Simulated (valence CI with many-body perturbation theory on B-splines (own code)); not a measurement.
## Ds⁶⁺: magnetic and hyperfine properties of the levels

Computed by relativistic CI+MBPT: four valence electrons over a frozen Dirac-Fock core [Rn] 5f14, radial functions for each j: 9 s, 9 p, 10 d, 8 f, 5 g, 3 h, 1 i, with the one-electron correlation potential Σ1, the two-electron term Σ2, the three-electron term Σ3, Breit, model QED; selected CI, second order for the rest, scaled by the run's own slope (own B-spline code, finite nucleus).

No measured levels were compared; by estimate terms of the open shell hold to 2 to 4 % of their energy, and close levels can change places; different configurations can be misplaced against each other by 1,000 to 8,000 cm⁻¹. Core correlation moves these levels by up to 14000 cm⁻¹, and in measured spectra 5 to 20 % of such shifts remained as error; rates that hang on mixing are uncertain with them. The start configuration was taken from a lighter ion of the sequence.

A/g_I is the dipole constant over the nuclear g factor μ/I (μ in nuclear magnetons, uniformly magnetised nucleus), B/Q the quadrupole constant per barn. Both hold the static response of the core; the bare values leave it out. Large factors of s and p1/2 electrons are usually good to 5 to 10 %; those of open d and f shells near neutrality can be off by tens of per cent, and small factors of p3/2, d and f electrons come from cancelling terms and can be off by a factor of two or in sign, in half-filled shells by more. B is blank for J = 1/2, where it vanishes, and for nearly pure S terms. Energies count from the lowest level. Levels with J = 0 are left out.

Levels are named by their leading jj configuration (3d3/2^4 stands for four electrons in 3d with j = 3/2), which in mixed levels can hold well under half, so a name can repeat and another be missing. Letters in brackets count levels of one name in rising energy.

```
                     Level  E (cm⁻¹)      g  A/g_I (MHz)  A/g_I bare  B/Q (MHz/b)  B/Q bare
       (6d3/2^3 6d5/2) J=1     19919  1.500        -3020        -572          688       531
       (6d3/2^3 6d5/2) J=2     29613  1.312        -2020         940         2060      1560
       (6d3/2^3 6d5/2) J=4     31512  1.113         -182        2140         -306     -1020
       (6d3/2^3 6d5/2) J=3     33619  1.223        -1560        1570         1580       895
 (6d3/2^2 6d5/2^2) J=2 [a]     49993  1.105          841         765         1420      1520
 (6d3/2^2 6d5/2^2) J=4 [a]     51058  1.151         -313        1640        -1180     -1470
 (6d3/2^2 6d5/2^2) J=3 [a]     52448  1.098          162        1220          570       591
     (6d3/2^2 6d5/2^2) J=1     55813  1.179        -6260       -2290          288       165
     (6d3/2^2 6d5/2^2) J=5     56862  1.084          491        2000         1910      1390
     (6d3/2^2 6d5/2^2) J=6     60085  1.090          205        2110         2400      1650
 (6d3/2^2 6d5/2^2) J=2 [b]     60916  1.172         5870        7540          625       335
 (6d3/2^2 6d5/2^2) J=3 [b]     62628  1.124          432        2880          655       434
 (6d3/2^2 6d5/2^2) J=4 [b]     63205  1.033          477        1940         -641      -416
 (6d3/2^2 6d5/2^2) J=2 [c]     70517  1.019         7610        9060         -769      -632
          (6d3/2^3 7s) J=1     71326  0.259       -47400      -44800        -1190     -1040
 (6d3/2^2 6d5/2^2) J=4 [c]     74609  1.237        -1540        1060         2400      2090
          (6d3/2^3 7s) J=2     77111  1.086        26800       26000         -629      -779
   (6d3/2 6d5/2^3) J=3 [a]     80359  1.143          465        1340          383       769
   (6d3/2 6d5/2^3) J=4 [a]     82523  1.107         1850        2690         -570      -888
 (6d3/2^2 6d5/2^2) J=2 [d]     84254  1.237          402        2870        -1880     -1680
   (6d3/2 6d5/2^3) J=1 [a]     84513  0.822         3570        1710          680       304
       (6d3/2 6d5/2^3) J=5     84947  1.151         1540        3230        -1270     -1130
       (6d3/2 6d5/2^3) J=6     87493  1.076          653        2030         3720      3390
   (6d3/2 6d5/2^3) J=2 [a]     90028  1.027         7330        8010         1540      1010
(6d3/2^2 6d5/2 7s) J=3 [a]     91229  1.154        16400       16300          590       683
(6d3/2^2 6d5/2 7s) J=3 [b]     94211  1.167        10100       11000        -21.3      34.5
(6d3/2^2 6d5/2 7s) J=2 [a]     97609  1.322        15100       16400         77.8      -176
(6d3/2^2 6d5/2 7s) J=1 [a]     98566  1.778        60400       57200         -349      -330
(6d3/2^2 6d5/2 7s) J=4 [a]    100580  1.206        20000       20000         1580       926
   (6d3/2 6d5/2^3) J=3 [b]    102820  1.060        -1560         145         2130      1680
   (6d3/2 6d5/2^3) J=1 [b]    103410  1.579       -16400      -10200         -273      -250
   (6d3/2 6d5/2^3) J=4 [b]    104270  1.045        -3820       -1680         3000      2640
   (6d3/2 6d5/2^3) J=2 [b]    105140  1.048         3290        4530        -2170     -1640
    (6d3/2^2 6d5/2 7s) J=5    105500  1.214        21300       21600         2260      1230
(6d3/2^2 6d5/2 7s) J=2 [b]    109600  1.081         9350        9640        -1680     -1450
(6d3/2^2 6d5/2 7s) J=3 [c]    111810  0.946       -11500       -9430         1450      1130
```

Timing: the calculation behind this took 5.3 min on one thread of Intel Xeon at 2.3 GHz. The host was shared with other jobs, which can slow a run.
